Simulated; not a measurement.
H3InOS2 (`[OH][In]([SH])[SH]`). The species carries charge 0 and has multiplicity 1. In takes the def2 core potential.

```xyz
7

O     1.8822    0.5607   -0.2549
In    0.0234   -0.0675   -0.0090
S    -1.5611    1.6463    0.3739
S    -0.4646   -2.3887   -0.1105
H     2.5092   -0.1501   -0.4088
H    -0.6130    2.5973    0.2971
H    -1.7761   -2.1980    0.1121
```

(1) What are the harmonic wavenumbers in cm⁻¹ at PBE0-D4/def2-TZVP (finite differences of forces, unscaled)? (Best estimate.)

(2) Is this a minimum?

(3) Give the ideal-gas thermochemistry at 298.15 K and 1 bar (rigid rotor, harmonic oscillator; point group Cs, symmetry number 1).

Answers

(1) Computed: 76, 113, 113, 184, 236, 279, 336, 377, 605, 662, 688, 813, 2705, 2712, 3890.

(2) Yes, all 15 modes are real.

(3) Zero-point energy 82.5 kJ/mol; H(298) − E = 105.3 kJ/mol; entropy 375.2 J/(mol·K), of which translation 174.8, rotation 118.1, vibration 82.4; G(298) − E = -6.5 kJ/mol. Modes under 100 cm⁻¹ are hindered rotations or soft bends, so the harmonic entropy is rough.

Wall times of runs on this molecule (7 atoms): PBE0-D4/def2-TZVP relaxation, 27 s; PBE0-D4/def2-TZVP vibrational analysis, 95 s. They ran on 4 threads (processor not recorded). The program was a development build.
